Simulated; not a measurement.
Kinetic energies: the exact non-interacting value of the Kohn-Sham orbitals and orbital-free approximations, in hartree. Species: H 1s1; Og [Rn] 5f14 6d10 7s2 7p6. Calculated with a radial shooting solver on a logarithmic mesh with Libxc functionals: non-relativistic Kohn-Sham, PBE, spin-polarised, spherical densities, point nucleus. Every spin shell is full or empty, so the densities are truly spherical. Functionals are evaluated on that one density, not self-consistently.

functional,H,Og
exact,0.494812,46322.7
Thomas-Fermi,0.45033,44434
von Weizsacker,0.49481,14386
TF + vW,0.94514,58819
TF + vW/9,0.50531,46032
TF + vW/5,0.54929,47311
LC94,0.50316,46336
revAPBEK,0.50696,46392
Perdew 92,0.50541,46035
Thakkar,0.50430,45910
LKT,0.80001,52693
PG1,0.76322,51268
DePristo-Kress,0.50462,46223
Ernzerhof,0.52321,46111

Of two timed runs behind this, the shorter took 0.06 s of wall time and the longer 0.38 s, on one thread (processor not recorded).
